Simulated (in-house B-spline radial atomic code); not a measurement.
A calculation on the nickel ion Ni²⁺: its settings, and results tabulated from the run. Computed with a radial B-spline atomic code at the basis-set limit: scalar-relativistic (X2C) revTPSS, spin-polarised, spherical fractional occupations, Fermi nucleus of rms radius 3.7757 fm.

Command:
```bash
python run_scf.py task.json out
```
Settings (nuclear radius in fm, mass in u):
```
Z                28
configuration    [Ar] 3d8
hamiltonian      x2c
method           revtpss,revtpss
spin_polarised   True
nucleus          fermi
rms_radius       3.7757
atomic_mass      57.93534
speed_of_light   137.035999084
```

Output (hartree, bohr):
```
 radial grid: 69 intervals, B-splines of order 8, outer radius 25.5556 bohr

 iter        energy (Eh)    residual
    1       -1519.188567    4.25e-02
    2       -1519.191010    1.95e-03
    3       -1519.191040    6.23e-04
    4       -1519.191045    3.19e-04
    5       -1519.191045    2.04e-04
    6       -1519.191045    1.24e-04
    7       -1519.191046    1.88e-06
    8       -1519.191046    2.08e-07

 total energy                     -1519.19105
 kinetic                            1543.5016
 electron-nucleus                  -3631.4730
 Hartree                             631.6828
 exchange-correlation                -62.9025

 orbital      occ     eigenvalue          <r>       <r^2>       <1/r>       r_max
 1s up      1.000      -302.8665    0.0537073  0.00389221     28.5467       0.035
 1s down    1.000      -302.8664    0.0537071  0.00389219     28.5468       0.035
 2s up      1.000       -36.8975      0.24445   0.0705946     6.14246      0.2042
 2s down    1.000       -36.8646     0.244267   0.0704834     6.14748      0.2041
 2p up      3.000       -31.7613     0.215369   0.0569479     5.95774      0.1648
 2p down    3.000       -31.7327     0.215183   0.0568402     5.96174      0.1647
 3s up      1.000        -4.8796     0.740446    0.633203     1.92461      0.6397
 3s down    1.000        -4.7939     0.741734    0.635514     1.91994        0.64
 3p up      3.000        -3.3975      0.77907    0.715977     1.76753       0.648
 3p down    3.000        -3.3115     0.781454    0.720787     1.76169      0.6485
 3d up      5.000        -1.0682     0.957629     1.19325      1.3943      0.6294
 3d down    3.000        -0.9869     0.980309     1.26135     1.37358      0.6325
```


One-electron X2C: radii and densities carry no picture-change correction, so inner-shell <1/r> comes out high (for 1s by about 2 % at Z = 33, 5 % at 54, 10 % at 75, 30 % at 118) and <r> low.

Timing: the run behind this took 0.28 s (wall time) on one thread (processor not recorded).
